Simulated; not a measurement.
Vertical singlet–triplet gap (eV) of eight compounds of closed-shell metals: PBE beside PBE0, computed with an electronic-structure code for isolated molecules in the bases named; differences from unrounded values. The eight are the first of their class met in an unordered collection, after screening for sound electronic states; none was chosen by its value. Functionals give these values as differences of separate SCF runs (ΔSCF), EOM-CCSD as a root; each molecule has one DFT geometry for both levels.

```tsv
molecule	basis	PBE0	PBE	difference
Zn(Cl)(Et) (C₂H₅ClZn), SMILES C[CH2][Zn][Cl]	def2-SVPD	5.43	5.22	-0.21
AlAsH4O2, SMILES [OH][Al]([OH])[AsH2]	def2-SVPD	5.17	5.05	-0.12
Zn(F)(GeH3) (FGeH₃Zn), SMILES [F][Zn][GeH3]	def2-SVPD	5.54	5.39	-0.15
Ga(H)2(OH)(AsH3) (AsGaH₆O), SMILES [AsH3].[OH][GaH2] (of its parts, which are bonded in the computed structure), neutral, multiplicity 1	def2-SVPD	5.79	5.40	-0.39
Zn(Br)(SeH) (BrHSeZn), SMILES [SeH][Zn][Br]	def2-SVPD	4.33	3.97	-0.35
Al(Cl)(Me)(SiH3) (CH₆AlClSi), SMILES [CH3][Al]([Cl])[SiH3]	def2-SVPD	4.01	3.78	-0.23
Ga(H)(F)(Et) (C2H6FGa), SMILES C[CH2][GaH][F]	def2-SVPD	5.00	4.67	-0.33
Al(H)(F)(OEt) (C2H6AlFO), SMILES CC[O][AlH][F]	def2-SVPD	6.21	5.76	-0.45
```

PBE lies below PBE0 in 8 and above it in 0 of the eight; the mean signed difference is -0.28 and the largest -0.45 eV.
